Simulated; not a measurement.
The numbers below are computed, except where a source is named.
Polarisability of the dubnium ion Db+, [Rn] 5f14 6d2 7s2, at imaginary frequency. Code: a radial shooting solver on a logarithmic mesh with Libxc functionals. Model: scalar-relativistic Kohn-Sham, LDA (Slater exchange, VWN5 correlation), spin-unpolarised, spherical densities, finite nucleus; Fermi nuclear charge, rms radius 5.96 fm (estimated from 0.836 A^(1/3) + 0.57 fm). Response by self-consistent Sternheimer equations with the Hartree and adiabatic LDA kernel, the relativistic mass of each level held fixed and spin-orbit coupling left out.

| w (hartree) | alpha1(iw) (bohr^3) |
|---|---|
| 0.00266 | 39.66 |
| 0.0143 | 39.57 |
| 0.0360 | 39.04 |
| 0.0697 | 37.47 |
| 0.118 | 34.20 |
| 0.186 | 29.06 |
| 0.280 | 22.72 |
| 0.413 | 16.45 |
| 0.605 | 11.23 |
| 0.892 | 7.366 |
| 1.35 | 4.633 |
| 2.12 | 2.719 |
| 3.59 | 1.402 |
| 6.94 | 0.5568 |
| 17.5 | 0.1265 |

Static values: alpha1 = 39.67 bohr^3 (5.878 angstrom^3; uncoupled 74.28). C6 = 423.6, triple-dipole C9 = 11460 atomic units. One-pole (London) frequency 4 C6 / (3 alpha1^2) = 0.359 hartree, against 0.402 for minus the highest occupied eigenvalue.

Cost: the calculation behind this needed 1.4 s of wall time on one thread (processor not recorded).
